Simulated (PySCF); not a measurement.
Geometry:
```csv
atom,x (Å),y (Å),z (Å)
Al1,-0.136,1.530,0.618
C2,-1.718,2.534,0.096
C3,1.319,2.079,1.787
Cl4,0.805,0.594,-1.297
Al5,0.120,-1.526,-0.615
C6,1.707,-2.516,-0.082
C7,-1.331,-2.095,-1.779
Cl8,-0.835,-0.583,1.291
H9,-2.329,2.793,0.977
H10,-2.358,1.963,-0.595
H11,-1.449,3.480,-0.404
H12,0.947,2.330,2.795
H13,2.073,1.284,1.900
H14,1.832,2.972,1.395
H15,2.315,-2.786,-0.962
H16,1.440,-3.455,0.430
H17,2.347,-1.934,0.600
H18,-0.957,-2.387,-2.774
H19,-1.857,-2.968,-1.358
H20,-2.075,-1.296,-1.923
```

All values are calculated (PySCF 2.14): NMR shieldings at B3LYP/pcSseg-1 (pcSseg-2 on Al)/GIAO, geometry from PBE0-D3(BJ)/def2-SVP. One computed conformer, non-relativistic Hamiltonian, in vacuum, averaged over atoms made equivalent by symmetry, fast rotation or ring inversion.

Referencing at the same level of theory: TMS for ¹³C, ¹H; ²⁷Al vs [Al(H2O)6]3+; ³⁵Cl vs HCl.

```csv
atoms,nucleus,count,δ (ppm)
C2/C3/C6/C7,¹³C,4,-6.9
Cl4/Cl8,³⁵Cl,2,48
Al1/Al5,²⁷Al,2,?
H9/H10/H11/H12/H13/H14/H15/H16/H17/H18/H19/H20,¹H,12,?
```

Complete the table.

## Answers


- H9/H10/H11/H12/H13/H14/H15/H16/H17/H18/H19/H20: -0.27 ppm, hydrogen on a carbon bonded to Al
- Al1/Al5: 203.1 ppm, aluminium bonded to 2 C, 2 Cl

Shifts are as computed, not scaled to solution data. Of 1313 compounds with measured shifts, 239 miss one by over three times the rms of a fit or turn the order of signals round; such compounds aren't used in these exercises.

Time and hardware: the B3LYP/pcSseg-1 Al:pcSseg-2 NMR shielding run behind this (20 atoms in its input) took 20 s on 2 threads of AMD EPYC 9R45, with a peak memory of 2.2 GiB. The host was shared with other jobs, which can slow a run.
